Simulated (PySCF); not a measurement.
C7H6OS.
Structure used (PBE0-D3(BJ)/def2-SVP), in Å, numbered top down from 1:
```
atom  x, y, z in Å
O1    -2.9740   -0.4497   -0.0587
C2    -1.9163   -0.9808   -0.3341
C3    -0.5728   -0.4136   -0.1776
C4     0.4965   -1.2350   -0.5788
C5     1.8131   -0.8180   -0.4858
C6     2.0764    0.4576    0.0245
C7     1.0420    1.2893    0.4292
C8    -0.2984    0.8788    0.3388
S9    -1.5146    2.0151    0.8780
H10   -1.9161   -2.0161   -0.7556
H11    0.2624   -2.2282   -0.9739
H12    2.6285   -1.4703   -0.8033
H13    3.1074    0.8100    0.1083
H14    1.2628    2.2832    0.8261
H15   -2.5619    1.1891    0.5923
```

Computed with TDDFT CAM-B3LYP/def2-SVPD, vertical, gas phase, core orbitals frozen in the response (PySCF 2.14.0, density-fitted response routines).

Ground-to-excited transition dipoles (e·a0, same axes as the geometry; the sign carries no meaning), for the states with f of 0.002 or more among the lowest 6:

```
state  E (eV)      μx      μy      μz
   S1   3.926   0.053  -0.899  -0.375
   S3   5.009  -0.025  -0.435  -0.178
   S4   5.673   1.907  -0.060  -0.136
   S6   6.067   0.295  -0.245  -0.119
```

What oscillator strength does each state have?

f = (2/3) ΔE |μ|² with ΔE in hartree (27.2114 eV).

| state | \|μ\|² (au) | \|μ\| (D) | f |
| --- | --- | --- | --- |
| S1 | 0.952 | 2.48 | 0.092 |
| S3 | 0.222 | 1.20 | 0.027 |
| S4 | 3.657 | 4.86 | 0.508 |
| S6 | 0.161 | 1.02 | 0.024 |

The point group is Cs. Which irreducible representation does each state belong to?

Polarised in the mirror plane, so A′: S1, S3, S4 and S6.

Which bond between heavy atoms lies closest to the direction of the S4 transition dipole?

C7–C8 and C4–C5, at 20° from it; next O1–C2 and C2–C3 at 26°.

What angle do the transition dipoles of S3 and S4 make?

|cos θ| = |μa·μb| / (|μa| |μb|) = 0.00, so θ ≈ 90° (taken between 0 and 90°, since the signs are arbitrary).

How is the summed strength of these states shared among x, y and z?

(2/3) Σ ΔE μα² gives 0.519 for x, 0.111 for y and 0.022 for z, 0.651 in all.

What peak molar absorption coefficient would the strongest computed level give as a lone Gaussian band 0.4 eV wide at half height?

ε(max) = 2.175×10⁸ f / FWHM, with the width in cm⁻¹. S4: 2.175×10⁸ × 0.5083 / 3226 ≈ 34000 L mol⁻¹ cm⁻¹.

One conformer stands for the species.

Run time: the TDDFT CAM-B3LYP/def2-SVPD run behind this (15 atoms in its input) took 2.2 min of wall time on one thread (processor not recorded).
